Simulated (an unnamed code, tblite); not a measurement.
Cost and result up the ladder for In(PF3)Br3 (InPBr3F3) (8 atoms). Total charge 0; singlet. Geometry: B3LYP-D4/def2-SVP.

| atom | x (Å) | y (Å) | z (Å) |
| --- | --- | --- | --- |
| In1 | -1.260 | 0.632 | 0.923 |
| P2 | 0.919 | -0.459 | -0.671 |
| F3 | 2.388 | -0.385 | -0.080 |
| F4 | 1.179 | 0.158 | -2.107 |
| F5 | 0.862 | -1.997 | -1.048 |
| Br6 | -2.970 | 0.058 | -0.797 |
| Br7 | -0.283 | 2.925 | 0.964 |
| Br8 | -0.835 | -0.933 | 2.816 |

The unnamed code on 4 threads of Intel Xeon on a shared host; xTB runs through tblite. Times are rough, summed over both states, and most runs start from the orbitals of an earlier one. PBE0-D4/def2-SVP serves as the yardstick here, not as an exact answer. The other state is a doublet.

In the def2 sets In takes a core potential; there is no spin–orbit coupling. The xTB rows come from tblite. HOMO above LUMO, or a gap near zero within one spin, warns that the state may not be the lowest or that an electron is smeared out.

Raw xTB energies of ions are shifted by several eV.

```json
{"level": "GFN1-xTB", "functions": "57", "wall time": "–", "vertical IE (eV)": "14.81", "difference from PBE0-D4/def2-SVP (eV)": "4.49", "remarks": "–"}
{"level": "GFN2-xTB", "functions": "57", "wall time": "–", "vertical IE (eV)": "14.82", "difference from PBE0-D4/def2-SVP (eV)": "4.50", "remarks": "–"}
{"level": "PBE-D4/def2-SVP", "functions": "182", "wall time": "29 s", "vertical IE (eV)": "9.65", "difference from PBE0-D4/def2-SVP (eV)": "-0.66", "remarks": "gap within one spin near zero (+1 doublet)"}
{"level": "PBE0-D4/def2-SVP", "functions": "182", "wall time": "45 s", "vertical IE (eV)": "10.31", "difference from PBE0-D4/def2-SVP (eV)": "0.00", "remarks": "–"}
```
